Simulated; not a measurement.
Reactions of `CC[SeH]`.

Gas-phase electronic energies from the program, PBE0-D4/def2-TZVP geometries. CCSD(T)/CBS adds triple-zeta CCSD(T) − MP2 to the extrapolated MP2 energy (def2 sets, frozen cores). This one scheme is used for every species, atoms too. Functionals use def2-TZVPP. No spin–orbit coupling; open shells (•) take unrestricted orbitals. Elements past krypton have def2 core potentials. For Se, Sn outer-core shells are correlated without core-valence functions, so the limit isn't a true one: a few kJ/mol of doubt a bond, and 10 to 20 or more in all where bonds break to atoms. Scalar relativity is left out up to krypton. Each species was taken in one conformer, which may not be the lowest. Close contacts that the SMILES don't draw, and that count in the energies: Se···Al 2.72 Å in `[OH][AlH][CH2][SeH]`.

```json
{"reaction": "`CC[SeH]` + `OPO` → `OP(O)[SeH]` + ethane", "B2PLYP (kcal/mol)": "-17.4", "CCSD/CBS(def2) (kcal/mol)": "-16.3", "PBE0-D4 (kcal/mol)": "-18.9", "CCSD(T)/CBS(def2) (kcal/mol)": "-16.9"}
{"reaction": "`CC[SeH]` + `C[SiH2]N` → `N[SiH2]C[SeH]` + ethane", "B2PLYP (kcal/mol)": "0.1", "CCSD/CBS(def2) (kcal/mol)": "-0.2", "PBE0-D4 (kcal/mol)": "-0.6", "CCSD(T)/CBS(def2) (kcal/mol)": "-0.4"}
{"reaction": "`CC[SeH]` + `NCS` → `CCSCN` + H₂Se", "B2PLYP (kcal/mol)": "-2.2", "CCSD/CBS(def2) (kcal/mol)": "-2.5", "PBE0-D4 (kcal/mol)": "-3.3", "CCSD(T)/CBS(def2) (kcal/mol)": "-2.8"}
{"reaction": "`CC[SeH]` + `FC1N[SiH2]1` → `CN1[SiH2]C1F` + `C[SeH]`", "B2PLYP (kcal/mol)": "5.2", "CCSD/CBS(def2) (kcal/mol)": "6.4", "PBE0-D4 (kcal/mol)": "5.4", "CCSD(T)/CBS(def2) (kcal/mol)": "6.5"}
{"reaction": "`CC[SeH]` + `CC(C)=N` → `CC(=N)C[SeH]` + ethane", "B2PLYP (kcal/mol)": "0.9", "CCSD/CBS(def2) (kcal/mol)": "1.0", "PBE0-D4 (kcal/mol)": "0.7", "CCSD(T)/CBS(def2) (kcal/mol)": "0.7"}
{"reaction": "`CC[SeH]` + `[SeH][SiH2][SeH]` → `[SeH][SiH]([SeH])[SeH]` + ethane", "B2PLYP (kcal/mol)": "-25.6", "CCSD/CBS(def2) (kcal/mol)": "-26.3", "PBE0-D4 (kcal/mol)": "-27.3", "CCSD(T)/CBS(def2) (kcal/mol)": "-26.5"}
{"reaction": "`CC[SeH]` + `[NH2][AlH2]` → `[NH2][AlH][SeH]` + ethane", "B2PLYP (kcal/mol)": "-39.8", "CCSD/CBS(def2) (kcal/mol)": "-40.4", "PBE0-D4 (kcal/mol)": "-40.4", "CCSD(T)/CBS(def2) (kcal/mol)": "-40.0"}
{"reaction": "`CC[SeH]` + H• → `CC[Se]`• + H₂", "B2PLYP (kcal/mol)": "-26.8", "CCSD/CBS(def2) (kcal/mol)": "-26.2", "PBE0-D4 (kcal/mol)": "-23.7", "CCSD(T)/CBS(def2) (kcal/mol)": "-25.1"}
{"reaction": "`CC[SeH]` + `[OH][SnH3]` → `[OH][SnH2][SeH]` + ethane", "B2PLYP (kcal/mol)": "-31.8", "CCSD/CBS(def2) (kcal/mol)": "-32.6", "PBE0-D4 (kcal/mol)": "-31.9", "CCSD(T)/CBS(def2) (kcal/mol)": "-32.4"}
{"reaction": "`CC[SeH]` + `[OH][AlH2]` → `[OH][AlH][CH2][SeH]` + CH₄", "B2PLYP (kcal/mol)": "-14.4", "CCSD/CBS(def2) (kcal/mol)": "-14.3", "PBE0-D4 (kcal/mol)": "-15.6", "CCSD(T)/CBS(def2) (kcal/mol)": "-15.1"}
```

Largest T1 diagnostic: 0.014, for `[OH][SnH3]`.

Wall-clock times of runs on species here (2 to 14 atoms): PBE0-D4/def2-TZVPP single point (25 runs), 0.05 to 8.5 s each on 2 to 4 threads; PBE0-D4/def2-TZVP relaxation (25 runs), 0.15 s to 2.1 min each on 2 to 4 threads, plus one NVIDIA H100 GPU for one of the runs; CCSD(T)/def2-TZVPP single point (25 runs), 0.1 s to 5.8 min each on 2 to 4 threads, plus one NVIDIA H100 GPU for one of the runs; PBE0-D4/def2-TZVP vibrational analysis (21 runs), 0.15 s to 4.8 min each on 2 to 4 threads. They ran on various AMD EPYC, Arm Neoverse and Intel Xeon processors (where recorded). Some hosts and some GPUs were shared, and the program was a development build.
